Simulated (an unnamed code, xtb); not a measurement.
# Two isomers of C5H7FSi

Structure X is `CC1=C[Si@@H](F)C=C1`, a singlet and structure Y is `CC1=CC=C[Si@@H]1F`, a singlet. Both are isolated molecules in the gas phase, relaxed with r2SCAN-D4/def2-SVP.

Estimate E(Y) − E(X) at the level CCSD(T)/def2-SVP + ΔMP2/def2-TZVPP.

Calculated at CCSD(T)/def2-SVP + ΔMP2/def2-TZVPP: E(Y) − E(X) = +2.3 kcal/mol, so structure X lies lower.

The same difference at several levels:

```tsv
level	geometry	E(Y) − E(X) (kcal/mol)	departure from the last row (kcal/mol)	job, with rough time for the two
GFN2-xTB	GFN2-xTB	+1.0	−1.3	optimisation
HF/STO-3G	GFN2-xTB	+1.3	−1.1	single point, 0.92 s
r2SCAN-D4/def2-SVP//GFN2-xTB	GFN2-xTB	+2.0	−0.4	single point, 5.9 s
r2SCAN-D4/def2-SVP	r2SCAN-D4/def2-SVP	+1.6	−0.7	optimisation, 54 s
HF/def2-SVP	r2SCAN-D4/def2-SVP	+2.1	−0.2	part of the CCSD(T) run
MP2/def2-SVP	r2SCAN-D4/def2-SVP	+2.0	−0.3	part of the CCSD(T) run
CCSD(T)/def2-SVP	r2SCAN-D4/def2-SVP	+2.0	−0.3	single point
CCSD(T)/def2-SVP + ΔMP2/def2-TZVPP	r2SCAN-D4/def2-SVP	+2.3		single point, 1.7 min
```

As drawn, both hold the same kinds of bond in the same numbers.

None of the levels shown reverses the order. The largest departure from CCSD(T)/def2-SVP + ΔMP2/def2-TZVPP is that of GFN2-xTB, 1.3 kcal/mol. The last row adds to CCSD(T) the change of the MP2 difference between the two basis sets, here +0.3 kcal/mol.

With thermal terms from frequencies at re-optimised GFN2-xTB minima (ideal gas, soft modes damped towards free rotors, one conformer each, 298.15 K, 1 atm): on the last row, ΔE + ΔZPE = +2.4, ΔH = +2.4, ΔG = +2.3 kcal/mol.

The correlated steps freeze 11 core orbitals. Programs: unnamed code, xtb 6.7.1; the last row on 2 threads of Intel(R) Xeon(R) Platinum 8259CL CPU @ 2.50GHz (Skylake/Cascade Lake) on a shared host.
